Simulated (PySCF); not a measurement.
**Structure elucidation problem**

Molecular formula: C₈H₁₄OSi. Simulated spectra:

$^{1}$H NMR (400 MHz, computed): δ 3.56 (s, 3H), 3.42 (d, 2H), 2.53 (m, 1H), 2.01 (s, 1H), 1.85 (m, 2H), 1.29 (m, 2H), 0.43 (s, 3H).

$^{13}$C{$^{1}$H} NMR (computed): δ 102.8 (CH), 93.8 (C), 84.0 (CH2), 61.1 (CH3), 33.8 (CH), 22.2 (CH2), -1.2 (CH3).

- σ from GIAO-PBE0/pcSseg-1
- coordinates at the GFN2-xTB level
- code: PySCF 2.14
- non-relativistic, equivalent nuclei averaged, no solvent model, a single conformation

Scale: $^{1}$H (σ = 31.72 ppm), $^{13}$C (σ = 186.93 ppm) vs TMS (reference shieldings calculated alike).

Q: Deduce the structure.

A: 
Rings plus π bonds: 3 (1 ring in the answer). 7 carbon signals for 8 carbons: some carbons are equivalent by symmetry or fast rotation. Carbon types of the structure: 1 × C, 2 × CH, 3 × CH2, 2 × CH3, which accounts for all hydrogens. δC 102.8: terminal alkyne carbon; the triple bond shields along its axis, which puts it between sp3 and sp2 carbons. δC 93.8: alkyne carbon; sp carbons lie upfield of alkene carbons because the cylindrical π system leaves one tensor component strongly shielded. δC 84.0: sp3 CH2 bonded to O; pulled downfield by the heteroatom. δC 61.1: methyl carbon bonded to O; the inductive effect lowers its shielding. δC -1.2: methyl carbon bonded to Si; an electropositive neighbour leaves it electron-rich and shielded. δH 3.56: hydrogen on a methyl carbon bonded to O; its carbon carries O, hence the downfield position. δH 2.01: hydrogen on a terminal alkyne carbon; it lies on the axis of the triple bond, in its shielding cone.

The compound is SMILES [Si@]1(C#C)(C)C[C@H](COC)C1.

The shifts were computed for this structure.

Shifts are as computed. Against solution values, carbons near 30 ppm lie about +3 ppm off and those near 130 ppm about +5 ppm. Of 1211 compounds with measured shifts, 218 miss one by over three times the rms of a fit or turn the order of signals round; such compounds aren't used in these exercises. Multiplicities follow the n + 1 count of equivalent neighbours, as no J values were calculated; m marks all less simple cases, F and P coupling included.

Run time: the PBE0/pcSseg-1 NMR shielding run behind this (24 atoms in its input) took 1.8 min of wall time on one thread of Intel Xeon at 2.7 GHz, with a peak memory of 1.2 GiB. The host was shared with other jobs, which can slow a run.
